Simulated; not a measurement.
The table gives one normalised radial function P(r) = r R(r) (large component) of Am87+ in [He] 2s2 2p4 (r in bohr). All-electron calculation, Dirac Kohn-Sham, BLYP, spin-unpolarised, spherical densities, finite nucleus; open shells are shared between the two j in proportion to 2j + 1; Fermi nuclear charge, rms radius 5.9048 fm. Program: a radial shooting solver on a logarithmic mesh with Libxc functionals.

r	P
0.001523	3.9596
0.00189	4.4723
0.002327	4.9885
0.002888	5.5309
0.003556	6.0354
0.004413	6.5063
0.005434	6.8671
0.006744	7.0935
0.008303	7.1163
0.01031	6.8878
0.01269	6.3955
0.01575	5.6054
0.01939	4.6257
0.02406	3.4851
0.02963	2.4028
0.03677	1.4376
0.04527	0.7535
0.05574	0.3288
0.06917	0.1094
0.08517	0.0285
0.1057	0.0049
0.1301	0.0006
0.1615	0.0000
0.1989	0.0000
0.2468	0.0000
0.3039	0.0000
0.3771	0.0000

Which n and l does it have? It may be an empty orbital.

Answer. n = 1, l = 0: the number of nodes gives n - l - 1 = 0, the rise at small r points to l (this Dirac orbital starts outside the nucleus as r^gamma with gamma = sqrt((l + 1)^2 - (Z/c)^2) = 0.72; the j = 1/2 orbital of l + 1 starts with the same power, but with a smaller coefficient, and then steepens), and the extent must fit the shell. The curve is that of 1s1/2. 1s1/2: eigenvalue -135589 eV, 0 radial nodes, <r> = 0.0130 bohr, 90 % of the charge inside 0.0241 bohr.

Timing: the calculation behind this took 0.04 s on one thread (processor not recorded).
